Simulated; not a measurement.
Ideal-gas functions of C$_{2}$H$_{4}$AlB, SMILES `[BH]1C=[CH][AlH]1` at 400 K and 1 bar, from a frequency run at PBE0-D4/def2-TZVP.

Molar mass 65.85 g/mol, point group C1 (symmetry number 1), electronic degeneracy 1, moments of inertia 42.891, 75.141, 113.719 u Å². Harmonic wavenumbers (cm⁻¹, unscaled): 167, 335, 479, 541, 611, 665, 746, 817, 894, 1004, 1013, 1081, 1293, 1442, 1913, 2655, 3089, 3143.

Use S(trans) = R[1.5 ln M + 2.5 ln T − 1.1517]; rotational temperatures θ = 24.2544 K / I; S(rot) = R[ln(√π/σ · √(T³/θAθBθC)) + 1.5]; for each mode x = 1.438777 ν̃/T, S = R[x/(eˣ − 1) − ln(1 − e⁻ˣ)] and H = RT x/(eˣ − 1); 1 cm⁻¹ = 0.0119627 kJ/mol; R = 8.31446 J/(mol·K).

**Question.** By hand: the entropy, in J/(mol·K).

**Answer.** Translation 167.2. Rotation: θ = 0.5655, 0.3228, 0.2133 K, giving 105.4. Vibration, mode by mode: 12.68, 7.25, 4.75, 3.98, 3.26, 2.80, 2.22, 1.82, 1.46, 1.06, 1.03, 0.85, 0.45, 0.29, 0.07, 0.01, 0.00, 0.00, in all 44.0. Electronic 0.0. Sum 316.6 J/(mol·K).

**Question.** By hand: H − E and G − E in kJ/mol, counted from the electronic energy.

**Answer.** Zero-point energy ½ × 21888 × 0.0119627 = 130.9; thermal vibration 11.0; translation, rotation and pV give 4 RT = 13.3. H − E = 155.2 kJ/mol, and G − E = 155.2 − 400 × 316.6/1000 = 28.6 kJ/mol.

Vibration gives 14 % of the entropy. The sum counts one conformer and one mirror image; others add a mixing term.

Wall-clock times of runs on this molecule (8 atoms): PBE0-D4/def2-TZVP relaxation, 16 s; PBE0-D4/def2-TZVP vibrational analysis, 57 s. They ran on 2 threads of Intel Xeon Platinum 8581C. The hosts were shared, so the times are rough. The program was a development build.
